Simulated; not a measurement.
Results of a calculation; reference values are marked as such.
All-electron atom: Th+ in [Rn] 6d1 7s2 (the NIST ground configuration). Code: a radial shooting solver on a logarithmic mesh with Libxc functionals. Model: Dirac Kohn-Sham, LDA (Slater exchange, Perdew-Wang correlation), spin-unpolarised, spherical densities, finite nucleus; open shells fill j = l - 1/2 first; Fermi nuclear charge, rms radius 5.7848 fm.

Normalised radial functions P(r) = r R(r) (large component), r in bohr:

```
   r/bohr * 6d5/2 (the largest magnitude, 0.656, reaches the edge; | marks zero)
0.0007707                             *
 0.001061                             *
 0.001473                             *
 0.002029                             *
 0.002794                             *
 0.003848                             *
 0.005299                             *
 0.007356                             *
  0.01013                             *
  0.01395                             *
  0.01921                             |*
  0.02646                             |*
  0.03643                             | *
  0.05058                             |   *
  0.06965                             |    *
  0.09592                             |     *
   0.1321                             |  *
   0.1819                           * |
   0.2525                     *       |
   0.3477                       *     |
   0.4789                             |  *
   0.6595                             |           *
   0.9082                             |         *
    1.261                        *    |
    1.736        *                    |
    2.391  *                          |
    3.293       *                     |
    4.535                *            |
    6.295                        *    |
    8.669                            *|
    11.94                             *
```

6d5/2 (empty): eigenvalue -9.349 eV, 3 radial nodes at r = 0.162, 0.436, 1.14 bohr, <r> = 2.91 bohr, 90 % of the charge inside 4.37 bohr.

Timing: the run behind this took 0.22 s (wall time) on one thread (processor not recorded).
